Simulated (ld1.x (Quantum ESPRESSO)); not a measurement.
# Building the TM potential for thorium (Th) (PBEsol, non-relativistic).

Th, norm-conserving Troullier–Martins (Kleinman–Bylander form), made with ld1.x (Quantum ESPRESSO) 7.5 (PBEsol, non-relativistic). Core [Xe] 4f14 5d10, reference 5f0 6s2 6p6 6d2 7s2 7p0. Waves: 6p (bound): rc 2.45 bohr; 6d (bound): rc 2.30 bohr; 5f (bound, empty): rc 1.35 bohr; 6s (bound): rc 3.15 bohr. Local part: the s channel. Core correction: none.

Occupied shells without a wave of their own: 7s. They enter only through the test configuration that unscreens the potential.

Problem. Does this generation succeed?

Solution. No. ld1.x (Quantum ESPRESSO) 7.5 stopped with "run_pseudo: Errors in PS-KS equation": the pseudo-atom solver did not find the valence states with the expected number of nodes, which is the usual sign of a ghost state. Before that it printed "Warning: n=1, l=0 expected 0 nodes, found 1".

Time and hardware: the run behind this lasted 0.46 s of wall time on one thread (processor not recorded).
